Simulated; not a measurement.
Pulling on the O4–H5 bond in GaH5O2 (SMILES O.[OH][GaH2]) (multiplicity 1 held, fragments rigid). Energies count from the point at 0.961 Å.
Geometry at that point (charge 0, multiplicity 1):
```xyz
8

Ga     0.46839    -0.26021    -0.16402
H      0.85843    -1.55716     0.62069
H      1.42237     0.76880    -0.85817
O     -1.26455    -0.20658    -0.81974
H     -1.73154    -1.04570    -0.78509
O     -0.44062     1.07213     1.32455
H     -1.26637     0.98198     0.80446
H     -0.16173     1.99418     1.26411
```

R- and RO- levels are restricted; in cc, def2 and unpolarised 6-31G sets they are followed outwards from rest. Unrestricted levels (U-) break spin symmetry where that is lower. Curves can end on different states.

Correlated levels freeze the cores. Filled d and f shells under p-block atoms count as core.

The values were computed with an electronic-structure code (Gaussian basis) for Hartree–Fock, density functionals and correlated methods. Each number belongs to the level named beside it.

Problem. One of these levels gives 665.0 kJ/mol for the energy at R = 3.075 Å. Name it.
A) R-CCSD/cc-pVTZ
B) R-wB97X-V/cc-pVTZ
C) R-r2SCAN/cc-pVTZ
D) U-MP2/cc-pVTZ

Solution. C, R-r2SCAN/cc-pVTZ. The others give 785.2 (R-wB97X-V/cc-pVTZ), 527.4 (U-MP2/cc-pVTZ), 577.4 (R-CCSD/cc-pVTZ). This far out restricted CCSD ends too high, as do the two restricted functionals, which is a failure of these methods on a broken bond and not the bond's true energy.

Doubts at one or more of the structures used: a restricted determinant that unrestricted orbitals would lower (R-r2SCAN/cc-pVTZ, R-wB97X-V/cc-pVTZ, R-CCSD/cc-pVTZ); a spin-contaminated determinant (U-MP2/cc-pVTZ); other coupled-cluster roots lie near (R-CCSD/cc-pVTZ).

The program is a quantum-chemistry and plane-wave code.
